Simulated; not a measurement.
Gas-phase electronic energies from the program, PBE0-D4/def2-TZVP geometries. CCSD(T)/CBS adds triple-zeta CCSD(T) − MP2 to the extrapolated MP2 energy (def2 sets, frozen cores). This one scheme is used for every species. Triplets are unrestricted, without spin–orbit coupling.

`C[N]1[CH2][AlH]1` → `[CH2]` (triplet) + `[CH2]1[NH][AlH]1`  (formal loss of a carbene)

```csv
species,CCSD(T)/CBS(def2) energy (Eh)
`C[N]1[CH2][AlH]1`,-376.37499
`[CH2]` (triplet),-39.09499
`[CH2]1[NH][AlH]1`,-337.12157
```

Work out ΔE.

ΔE = (-39.09499) + (-337.12157) − (-376.37499) = 0.15843 Eh = +99.4 kcal/mol.

Largest T1 diagnostic among the species: 0.015.

From r2SCAN to r2SCAN0 (25 % exact exchange), in def2-TZVPP and without D4, ΔE moves by −1.4 kcal/mol. The D4 term adds +2.4 kcal/mol with B3LYP and +1.3 kcal/mol with PBE0; it sums over pairs of atoms, weighted by their polarisabilities, and B3LYP, whose exchange is more repulsive, gets the larger term. At CCSD(T), def2-SVP lies −1.6 kcal/mol from the extrapolated value and def2-TZVPP −2.1 kcal/mol.

B3LYP here is the variant with VWN-RPA as its local correlation; programs differ in this.

Wall-clock times of runs on species here (3 to 10 atoms): CCSD(T)/def2-SVP single point (3 runs), 0.46 to 2.9 s each; PBE0-D4/def2-TZVP vibrational analysis (3 runs), 1.9 s to 2.3 min each. They ran on 2 threads of AMD EPYC 7R13 or Arm Neoverse V2. The hosts were shared with other jobs. The program was a development build.
